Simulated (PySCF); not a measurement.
**Property card for MoO2(OtBu)2, `CC(C)(C)[O][Mo](=[O])(=[O])[O]C(C)(C)C`**

Species: MoO2(OtBu)2, C₈H₁₈MoO₄ (singlet state).
Geometry (PBE0-D3(BJ)/def2-SVP, Å), atoms numbered from 1 in this order:
```xyz
31
C8H18MoO4 angstrom
Mo     0.439    0.011    0.730
O     -0.039    0.047    2.341
O      2.121   -0.006    0.729
O     -0.192    1.499   -0.161
C     -0.072    2.925   -0.191
C      1.182    3.264   -0.986
C     -1.329    3.441   -0.878
C      0.023    3.437    1.241
H      1.318    4.354   -1.051
H      2.071    2.831   -0.503
H      1.110    2.859   -2.006
H     -1.413    3.017   -1.889
H     -1.302    4.538   -0.959
H     -2.222    3.153   -0.305
H      0.929    3.052    1.734
H     -0.851    3.116    1.826
H      0.068    4.536    1.254
O     -0.224   -1.501   -0.095
C     -0.152   -2.929   -0.066
C     -0.408   -3.395    1.361
C     -1.241   -3.421   -1.010
C      1.233   -3.340   -0.547
H     -0.405   -4.494    1.414
H      0.370   -3.018    2.042
H     -1.383   -3.030    1.717
H     -2.227   -3.077   -0.667
H     -1.248   -4.521   -1.051
H     -1.071   -3.033   -2.025
H      2.010   -2.927    0.114
H      1.412   -2.964   -1.565
H      1.331   -4.435   -0.556
```

**PBE0-D3(BJ)/def2-SVP geometry optimisation, gas phase, def2 core potentials past Kr (PySCF)**

```
Point group                  : C1
Rotational constants A, B, C : 1.212, 0.336, 0.320 GHz
```

From CAM-B3LYP/def2-SVPD ground state and vertical TDDFT (core frozen in the response) (PySCF):

```
Dipole moment                                          : 2.70 D
HOMO energy                                            : -9.89 eV
LUMO energy                                            : -0.75 eV
HOMO–LUMO gap                                          : 9.14 eV
Lowest singlet excitation                              : 5.17 eV (240 nm, f = 0.001)
Strongest line among the 10 lowest singlet transitions : S6 at 5.80 eV (214 nm, f = 0.024)
Lowest triplet excitation (Tamm–Dancoff)               : 4.47 eV
Static isotropic polarisability                        : 151.5 au
```

KT2/pcSseg-1 (def2-TZVP on Mo) ground state and GIAO shieldings (PySCF):

```
13C chemical shifts (computed TMS as zero) by class : 86.9 (C5/C19), 31.5 (C6/C7/C8/C20/C21/C22) ppm
1H chemical shifts (computed TMS as zero) by class  : 1.45 (H9 and 17 like it) ppm
```

Monoisotopic mass (most abundant isotopes): 276.0259 u.

With B = h/(8π²I), that is 505.379 GHz u Å² over I, the principal moments of inertia are 416.9, 1503.0 and 1581.0 u Å² (most abundant isotopes). The dipole equals about 9.0 × 10⁻³⁰ C·m (1 D = 3.33564 × 10⁻³⁰ C·m). The principal polarisabilities are 135.2, 137.2 and 182.1 au; their mean is the isotropic value. A dipole of 2.70 D is allowed in C1, and pure rotational transitions are dipole-allowed.

Atoms past krypton carry effective core potentials; spin–orbit coupling is left out. Atoms bound to Mo lack the heavy atom's spin–orbit term in their shielding, so their NMR values are less reliable. NMR classes are plain means over equivalent atoms (diastereotopic ones count apart unless rotation or inversion swaps them), as if these changed places fast; in this geometry the members of some classes differ.

For the TDDFT job (CAM-B3LYP/def2-SVPD), the run took 3.6 min wall, 8.0 min CPU (grids of density and orbitals included) on AMD EPYC 7R43, 2 threads (shared host), and the process peaked at 4.3 GiB of memory.
